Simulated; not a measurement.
Problem. Charge is removed step by step from the 4f down level of Ra, starting from [Xe] 4f(up 7, down 7) 5d10 6s2 6p6 7s2. All-electron calculation, non-relativistic Kohn-Sham, PBEsol, spin-polarised, spherical densities, point nucleus; relativity is left out, which matters for an element this heavy. Program: a radial shooting solver on a logarithmic mesh with Libxc functionals. At the starting occupation the eigenvalue is -304.01 eV. Estimate the energy to remove one whole electron from this level, the eigenvalue at the end, and how far E(n) bends from a straight line.

Solution. Delta-SCF 321.16 eV; final eigenvalue -338.70 eV; the deviation from the straight line is -4.338 eV at 0.5 electron removed, the largest on the grid computed. Slater's transition state (half an electron removed) gives 321.07 eV. Integrating minus the eigenvalue over the occupation (Janak's theorem) gives 321.16 eV. The mean slope of the eigenvalue, de/dn, is 34.7 eV per electron.

Run times: 5 timed runs behind this took 0.32 to 0.33 s of wall time each (median 0.33 s), on one thread (processor not recorded).
